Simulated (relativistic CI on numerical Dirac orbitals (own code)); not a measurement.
**Mt81+: q coefficients and field-shift factors**

These numbers are calculated, not measured: Dirac-Coulomb-Breit CI, KLI orbitals optimised for each configuration, derivatives by finite differences, unscaled Slater integrals, QED left out (own radial code, finite nucleus).

CI space (outside the closed core [Ne] 3s2): 3p⁶3d¹⁰, 3p⁶3d⁹4s, 3p⁶3d⁹4p, 3p⁶3d⁹4d, 3p⁵3d¹⁰4s, 3p⁶3d⁹4f, 3p⁶3d⁸4s², 3p⁵3d¹⁰4p. Levels of other configurations are missing.

With x = (α/α₀)² − 1 an excitation energy changes as ω = ω₀ + qx; K = 2q/ω₀ is the relative enhancement. Terms are leading LS components, so labels can repeat. The field-shift factor is F = δν/δ⟨r²⟩ for the transition from the lowest level.

Lowest level 3p⁶3d¹⁰ ¹S0.

```tsv
Level	ω₀ (cm⁻¹)	q (cm⁻¹)	F (GHz/fm²)
3p⁶3d⁹4s ³D3	30394545	-1.427e+07	90900
3p⁶3d⁹4s ¹D2	30425253	-1.425e+07	90800
3p⁶3d⁹4p ³P°2	32026004	-1.386e+07	20900
3p⁶3d⁹4p ³F°3	32037891	-1.386e+07	20800
3p⁶3d⁹4s ³D1	33767785	-1.075e+07	91700
3p⁶3d⁹4s ³D2	33783326	-1.075e+07	91700
3p⁶3d⁹4p ³F°2	35390534	-1.036e+07	21600
3p⁶3d⁹4p ³D°1	35449216	-1.032e+07	21600
3p⁶3d⁹4p ¹D°2	38809907	-3.813e+06	18300
3p⁶3d⁹4p ¹P°1	38818652	-3.834e+06	18700
3p⁶3d⁹4p ³F°4	38841832	-2.448e+06	2960
3p⁶3d⁹4p ³D°3	38914150	-2.439e+06	2960
3p⁵3d¹⁰4s ³P°2	39178397	-8.812e+06	77000
3p⁵3d¹⁰4s ¹P°1	39240150	-8.757e+06	76400
3p⁵3d¹⁰4p ³P1	40610953	-7.786e+06	17300
3p⁵3d¹⁰4p ³D2	40706454	-8.709e+06	19600
3p⁶3d⁹4d ³G4	41017617	-2.218e+06	3110
3p⁶3d⁹4d ³F3	41076681	-2.205e+06	3110
3p⁶3d⁹4d ³D2	41107008	-3.261e+06	5770
3p⁶3d⁹4d ³P1	41113535	-4.182e+06	8160
3p⁶3d⁹4p ³P°0	42178400	1.086e+06	3740
3p⁶3d⁹4p ³F°3	42233407	1.071e+06	3740
3p⁶3d⁹4p ³P°1	42233736	1.075e+06	3780
```

At this charge energies of transitions that change n are usually good to better than 1 %, and those within a shell (Δn = 0) to a few per cent.

(1) Which transition from the lowest level has the largest |K|?

Results:

(1) 3p⁶3d⁹4s ³D3 at 30394545 cm⁻¹, K = -0.939.
